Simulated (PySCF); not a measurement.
**How the method moves the adiabatic energies of losing or gaining an electron of 2,2-dimethylaziridine**

Structure: `CC1(C)CN1` (C4H9N).

All levels share the PBE0-D3(BJ)/def2-SVP structures and the PBE0-D3(BJ)/def2-SVP thermal terms; only the single-point energies (PySCF) change. Values are adiabatic energies of losing or gaining an electron (0 K, eV).

Measured (NIST Chemistry WebBook): adiabatic ionisation energy 8.94 eV.

```jsonl
{"level": "PBE0-D3(BJ)/ma-def2-TZVP (grid 2, damp 0.5)", "ionisation energy to the radical cation": "8.51"}
{"level": "ωB97X-D3(BJ)/ma-def2-TZVP", "ionisation energy to the radical cation": "8.70"}
```

The spread: 0.19 eV, from 8.51 to 8.70.

---

## Level of theory and adiabatic energies of losing or gaining an electron: mercaptoacetaldehyde

Structure: `O=CCS` (C2H4OS).

All levels share the PBE0-D3(BJ)/ma-def2-SVP structures and the PBE0-D3(BJ)/ma-def2-SVP thermal terms; only the single-point energies (PySCF) change. Values are adiabatic energies of losing or gaining an electron (0 K, eV).

Measured (NIST Chemistry WebBook): adiabatic ionisation energy 10.00 eV.

```csv
level,ionisation energy to the radical cation
HSE06/ma-def2-TZVP,9.22
M06/ma-def2-TZVP (grid 3),9.30
ωB97X-D3(BJ)/ma-def2-TZVP,9.60
ωB97X-D3(BJ)/aug-pcseg-1 (grid 1),9.66
```

The spread: 0.44 eV, from 9.22 to 9.66.

---

# Level of theory and adiabatic energies of losing or gaining an electron: dibromine

Structure: `BrBr` (Br2).

All levels share the PBE0-D3(BJ)/def2-SVP structures and the PBE0-D3(BJ)/def2-SVP thermal terms; only the single-point energies (PySCF) change. Values are adiabatic energies of losing or gaining an electron (0 K, eV).

```
                                                                 level  ionisation energy to the radical cation  abs. error   time
PBE0-D3(BJ)/def2-QZVP (grid 2, guess 1e, max cycle 100, fallback True)                                    10.48        0.03   22 s
                                         CAM-B3LYP-D3(BJ)/ma-def2-TZVP                                    10.64        0.12  6.9 s
                                               ωB97X-D3(BJ)/def2-TZVPD                                    10.71        0.19   11 s
                                             ωB97X-D3(BJ)/ma-def2-TZVP                                    10.71        0.19      –
                                                            ATcT 1.112                                    10.52
```

Times are wall times for all single points of a level on 1 thread of Arm Neoverse V2, a shared host; the dash marks the run that also made the structures.

The spread: 0.23 eV, from 10.48 to 10.71.

Caveats: spin-orbit coupling is left out of the energies, which matters for open shells on the heavier atoms; atoms from Ga to Kr are treated without relativity.
